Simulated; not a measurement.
System: methoxy(dimethyl)borane, C$_{3}$H$_{9}$BO (charge 0, singlet). SMILES: COB(C)C
Coordinates optimised at B3LYP-D3(BJ)/def2-TZVP:
```xyz
14

C      1.7105    -0.9616    -0.0297
O      0.9222     0.1514     0.3700
B     -0.3942     0.2818     0.0415
C     -1.1348    -0.8163    -0.8191
C     -1.1212     1.5735     0.5636
H      1.3128    -1.8943     0.3768
H      1.7565    -1.0442    -1.1180
H      2.7167    -0.8077     0.3567
H     -2.1815    -0.5736    -1.0038
H     -1.1018    -1.7949    -0.3275
H     -0.6486    -0.9554    -1.7909
H     -1.9841     1.3027     1.1819
H     -1.5321     2.1455    -0.2755
H     -0.4715     2.2292     1.1442
```
Charge 0, spin multiplicity 1.

Cost and difference of B3LYP with the program in habitual basis sets for the atomisation energy (kcal/mol). Set-up: non-relativistic; spin-orbit terms left out; 6-311+G** with 5d; open shells spin-unrestricted; 6-31G* and kin with 6d, 5d where marked; dispersion terms only where a functional's name holds one; atomisation electronic, to ground-state atoms; frozen cores in correlated levels; LANL2DZ all-electron up to Ne. CBS(X,Y): correlation extrapolated as X^-3; Hartree-Fock from the larger set. Ab initio and DFT rows: single points at B3LYP-D3(BJ) geometries. Costs are core time of energy and forces over that of the cheapest set, on one shared machine, to one figure and rough; under a factor of 2 they don't order.

Coupled cluster is a level with limits of its own, used here on species with T1 under 0.025 (0.045 for open shells) and stable references: CCSD(T)/CBS(cc-pVTZ,cc-pVQZ).

Value to compare with: 1327.1 kcal/mol.

```
level            relative cost  atomisation energy (kcal/mol)  difference
---------------  -------------  -----------------------------  ----------
B3LYP/STO-3G                1×                         1590.8       263.7
B3LYP/3-21G                 1×                         1317.0       -10.1
B3LYP/LANL2DZ               2×                         1289.2       -37.9
B3LYP/6-31G                 2×                         1298.9       -28.2
B3LYP/6-31G*                2×                         1327.6         0.5
B3LYP/6-31G**               3×                         1336.2         9.1
B3LYP/cc-pVDZ               3×                         1306.6       -20.5
B3LYP/def2-SVP              3×                         1332.8         5.7
B3LYP/6-31+G*               3×                         1316.6       -10.5
B3LYP/6-311+G**             4×                         1317.0       -10.1
```

The dearest set gives -10.1 kcal/mol. A small set can land close by cancelling terms.
